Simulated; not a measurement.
Reactions of C$_{3}$H$_{9}$CuOSi, SMILES `C[Si](C)(C)[O][Cu]`.

Isolated molecules relaxed with PBE0-D4/def2-TZVP; ΔE leaves out vibrations. CCSD(T)/CBS is the MP2 limit (def2-TZVPP, def2-QZVPP) plus CCSD(T) − MP2 in def2-TZVPP, frozen cores. DFT in def2-TZVPP. def2 core potentials past Kr. For Br, I outer-core shells are correlated without core-valence functions, which leaves a few kJ/mol of doubt a bond. Scalar relativity is left out up to krypton. Each species was taken in one conformer, which may not be the lowest.

```csv
reaction,CCSD(T)/def2-SVP (kJ/mol),ωB97X-V (kJ/mol)
`C[Si](C)(C)[O][Cu]` + HI → `[Cu][I]` + trimethylsilanol,-144,-154
`C[Si](C)(C)[O][Cu]` + tert-butylamine → `C[Si](C)(C)N` + `CC(C)(C)[O][Cu]`,79,74
`C[Si](C)(C)[O][Cu]` + `[CH3][Zn][N]([SiH3])[SiH3]` → `[SiH3][N]([SiH3])[Cu]` + `[CH3][Zn][O][Si](C)(C)C`,-21,-22
`C[Si](C)(C)[O][Cu]` + `CC(C)(C)F` → `C[Si](C)(C)F` + `CC(C)(C)[O][Cu]`,-14,-11
`C[Si](C)(C)[O][Cu]` + `[CH3][Zn][Br]` → `[Cu][Br]` + `[CH3][Zn][O][Si](C)(C)C`,-46,-45
```

Problem. Give the CCSD(T)/CBS values in the same order. (Best estimate.)

Solution. The program gave: -157, 77, -22, -15, -45 kJ/mol.

Largest T1 diagnostic: 0.029, for `CC(C)(C)[O][Cu]`, so its coupled-cluster energy is less sure.

Wall times of runs on species here (2 to 16 atoms): CCSD(T)/def2-QZVPP single point, 2.6 s on 2 threads; CCSD(T)/def2-TZVPP single point (6 runs), 0.8 s to 10 min each on 2 to 8 threads, plus one NVIDIA H100 GPU for one of the runs. They ran on AMD EPYC 7B13 or Arm Neoverse V2 (where recorded). Some hosts and some GPUs were shared with other jobs. The program was a development build.
